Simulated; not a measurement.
Z-matrix (Å, degrees):
```
Zr
N 1 2.021
N 1 2.011 2 107.6
O 1 1.924 2 109.1 3 -120.5
C 1 3.172 2 88.3 3 1.7
C 1 2.913 2 134.5 3 -2.8
I 1 2.780 2 111.3 3 114.7
H 2 1.012 1 123.9 3 -71.5
H 2 1.011 1 126.8 3 118.6
H 4 0.954 1 151.9 2 141.5
H 5 1.099 1 121.9 2 110.4
H 5 1.099 1 123.3 2 -103.4
H 5 1.091 1 82.8 2 3.3
H 6 1.098 1 124.5 2 87.8
H 6 1.099 1 125.5 2 -75.4
H 6 1.098 1 72.0 2 -174.2
```

Charge 0, multiplicity 1. Zr, I: def2 effective core potential.

**Question.** List the r2SCAN/def2-TZVPP orbital energies in eV. (Estimate.)

**Answer.** Computed: Occupied: -515.71, -385.12, -384.77, -273.95, -273.75, -183.51, -129.49, -129.43, -129.42, -56.35, -49.29, -49.26, -49.26, -49.20, -49.20, -33.49, -33.25, -33.10, -25.22, -23.37, -21.47, -18.62, -16.84, -15.75, -12.63, -12.24, -11.97, -11.66, -11.60, -10.01, -9.58, -9.48, -8.56, -8.34, -7.96, -7.24, -6.71, -6.40, -6.23, -5.56. Lowest empty: -1.29, -1.05, -0.57, -0.43, -0.22, 0.24, 0.51, 1.01.
